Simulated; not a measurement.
Values are calculated unless marked as measured or tabulated.
All-electron atom: Ds in [Rn] 5f14 6d9 7s1 (a chosen configuration; the ground configuration is not known). Level of theory: Dirac Kohn-Sham, PBE, spin-unpolarised, spherical densities, point nucleus; open shells fill j = l - 1/2 first (a radial shooting solver on a logarithmic mesh with Libxc functionals).

X-ray form factor f0, the Fourier transform of the density (f0(0) = 110):

sin(theta)/lambda (1/angstrom),f0 (electrons)
0.05,108.576
0.1,104.822
0.15,99.806
0.2,94.417
0.25,89.136
0.3,84.158
0.4,75.258
0.5,67.676
0.6,61.234
0.8,51.107
1,43.745
1.25,37.095
1.5,32.074
2,24.265

Cost: the calculation behind this took 0.21 s of wall time on one thread (processor not recorded).
